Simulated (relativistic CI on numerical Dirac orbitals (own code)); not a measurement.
## Energy levels of Bk⁸⁶⁺

Computed by Dirac-Coulomb-Breit CI, orbitals from a KLI potential per configuration, model QED, unscaled Slater integrals (own radial code, finite nucleus).

CI space (outside the closed core [Ne]): 3s, 3p, 3d, 4s, 4p, 4d, 4f, 5s, 5p, 5d, 5f, 5g, 6s, 6p, 6d. Levels of other configurations are missing.

The lowest level is 3s 2S_1/2, with 100 % of that term; Hund's rules for 3s give 2S with J = 1/2, in agreement.

```
No.  Configuration  Term    J   E (eV)    %  Next component (%)
  1             3s    2S  1/2      0.0  100                    
  2             3p   2P°  1/2    250.8  100                    
  3             3p   2P°  3/2   1663.0  100                    
  4             3d    2D  3/2   1923.9  100                    
  5             3d    2D  5/2   2216.4  100                    
  6             4s    2S  1/2   6418.6  100                    
  7             4p   2P°  1/2   6520.7  100                    
  8             4p   2P°  3/2   7098.4  100                    
  9             4d    2D  3/2   7197.1  100                    
 10             4d    2D  5/2   7323.4  100                    
 11             4f   2F°  5/2   7371.4  100                    
 12             4f   2F°  7/2   7427.3  100                    
 13             5s    2S  1/2   9247.0  100                    
 14             5p   2P°  1/2   9297.6  100                    
 15             5p   2P°  3/2   9587.1  100                    
 16             5d    2D  3/2   9635.2  100                    
 17             5d    2D  5/2   9700.3  100                    
 18             5f   2F°  5/2   9724.3  100                    
 19             5f   2F°  7/2   9753.1  100                    
 20             5g    2G  7/2   9756.3  100                    
 21             5g    2G  9/2   9773.2  100                    
 22             6s    2S  1/2  10733.5  100                    
 23             6p   2P°  1/2  10762.1  100                    
 24             6p   2P°  3/2  10927.0  100                    
 25             6d    2D  3/2  10954.1  100                    
 26             6d    2D  5/2  10991.8  100
```

Energies count from the lowest computed level; ° marks odd parity.

The mean weight of the leading LS term, summed over parents, in these 26 levels is 100 %, and that of the leading jj configuration (from the same eigenvectors) 100 %.

At this charge energies of transitions that change n are usually good to better than 1 %, and those within a shell (Δn = 0) to a few per cent.

Time and hardware: the calculation behind this took 0.41 s on one thread (processor not recorded).
